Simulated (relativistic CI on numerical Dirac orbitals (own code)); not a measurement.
# What each ingredient does to the levels of Np XXXVI

Base calculation: Dirac-Coulomb-Breit CI, separate exchange-only KLI orbitals for each configuration, model QED, unscaled Slater integrals.

CI space (outside the closed core [Ar] 3d10): 4s2.4p6.4d10.4f12, 4s2.4p6.4d10.4f11.5s, 4s2.4p6.4d9.4f13, 4s2.4p6.4d10.4f10.5s2, 4s2.4p6.4d8.4f14, 4s2.4p6.4d10.4f11.5p, 4s2.4p6.4d10.4f10.5s.5p, 4s2.4p5.4d10.4f13, 4s2.4p6.4d10.4f11.5d, 4s2.4p6.4d10.4f10.5p2, 4s2.4p6.4d10.4f10.5s.5d, 4s2.4p6.4d9.4f12.5s, 4s2.4p6.4d9.4f11.5s2, 4s2.4p6.4d10.4f11.5f, 4s.4p6.4d10.4f13, 4s2.4p4.4d10.4f14, 4s2.4p6.4d8.4f13.5s, 4s2.4p6.4d9.4f12.5p, 4s2.4p6.4d10.4f11.6s, 4s2.4p6.4d10.4f11.5g, 4s2.4p6.4d10.4f11.6p, 4s2.4p5.4d9.4f14, 4s2.4p6.4d10.4f11.6d, 4s2.4p6.4d8.4f13.5d, 4s2.4p5.4d10.4f12.5s, 4p6.4d10.4f14, 4s2.4p6.4d10.4f11.7s, 4s.4p6.4d9.4f14, 4s2.4p4.4d10.4f13.5s, 4s.4p6.4d10.4f12.5s, 4s.4p5.4d10.4f14, 4s.4p5.4d10.4f13.5s, 4s.4p6.4d10.4f12.6s. Levels of other configurations are missing.

Variants: (1) P86 correlation estimate; (2) only the first 3 configurations; (3) one mean potential for all configurations. Shifts of the energy above 4s2.4p6.4d10.4f12 3H_6, in cm⁻¹, for the lowest level and the first level of each name with at least 55 % of one term (blank where a level changes its place among those of its configuration and J or its character, or is not in the variant):

```
                     Level     Base    Δ(1)   Δ(2)   Δ(3)
    4s2.4p6.4d10.4f12 3H_6        0       0      0      0
    4s2.4p6.4d10.4f12 3F_4    12747      +1  +1637     +6
    4s2.4p6.4d10.4f12 3H_5    95295       0    -80   -171
    4s2.4p6.4d10.4f12 3F_3   114416      +1  +1336   -171
    4s2.4p6.4d10.4f12 3P_0   129743      +4  +6691    -20
    4s2.4p6.4d10.4f12 3P_2   155549      +2  +2756   -177
    4s2.4p6.4d10.4f12 1I_6   170309      +1   +136   -173
    4s2.4p6.4d10.4f12 3P_1   184365      +3  +3842   -174
    4s2.4p6.4d10.4f12 3H_4   203017       0   +573   -348
    4s2.4p6.4d10.4f12 1S_0   346216      +4  +9753   -340
4s2.4p6.4d10.4f11.5s 5I°_8  1610439  +12105  +3801  +2904
4s2.4p6.4d10.4f11.5s 3I°_7  1627857  +12105  +4141  +3086
4s2.4p6.4d10.4f11.5s 5I°_7  1708085  +12105  +3581  +3642
4s2.4p6.4d10.4f11.5s 3D°_3  1711912  +12108  +9882  +2432
```

At this charge energies of transitions that change n are usually good to better than 1 %, and those within a shell (Δn = 0) to a few per cent. Terms inside the open d or f shell come out too wide with unscaled integrals, by 10 to 20 % near the neutral atom and by less at high charge.

Ionisation energy from one configuration of each of the two ions, the ground ones as tabulated or assumed: base 1487.08 eV; P86 correlation estimate 1489.33 eV. The NIST ASD value (theoretical) is 1430 ± 70 eV.

LS names give the leading component of a level, which can be under half, so a name can repeat, a term be missing and a line seem to break the LS rules.

Time and hardware: 4 timed runs behind this took 0.27 to 17 s of wall time each, on one thread (processor not recorded).
